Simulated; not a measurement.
Results of a calculation; reference values are marked as such.
Po76+, configuration [He] 2s2 2p4.

Level of theory: scalar-relativistic Kohn-Sham, PBEsol, spin-polarised, spherical densities, finite nucleus; open shells are filled with parallel spins first (spin-orbit coupling, left out, can overturn this in heavy ions); Fermi nuclear charge, rms radius 5.5628 fm (a radial shooting solver on a logarithmic mesh with Libxc functionals).

Energy parts (hartree):
total: -13094.6551
kinetic: 15744.0903
electron-nucleus: -29357.6266
Hartree: 647.5623
exchange-correlation: -128.6811

Orbitals (lengths in bohr, moments of r in powers of bohr; r(max) is where P^2 peaks; r(90%) holds 90 % of the orbital's charge):
| orbital | occ. | eigenvalue (hartree) | r(max) | r(90%) | <r^4> |
|---|---|---|---|---|---|
| 1s up | 1 | -3730.333 | 0.009478 | 0.0285 | 3.111e-07 |
| 1s down | 1 | -3728.888 | 0.009475 | 0.0285 | 3.106e-07 |
| 2s up | 1 | -896.6420 | 0.05453 | 0.0991 | 0.00004009 |
| 2s down | 1 | -894.3320 | 0.05456 | 0.0992 | 0.00004027 |
| 2p up | 3 | -809.5844 | 0.04532 | 0.0941 | 0.00003244 |
| 2p down | 1 | -806.9094 | 0.04537 | 0.0942 | 0.00003266 |

The highest occupied level is 2p down at -21957 eV. The electron density at the nucleus is 3.382e+06 e/bohr^3 (large components only).

Timing: the run behind this took 0.08 s (wall time) on one thread (processor not recorded).
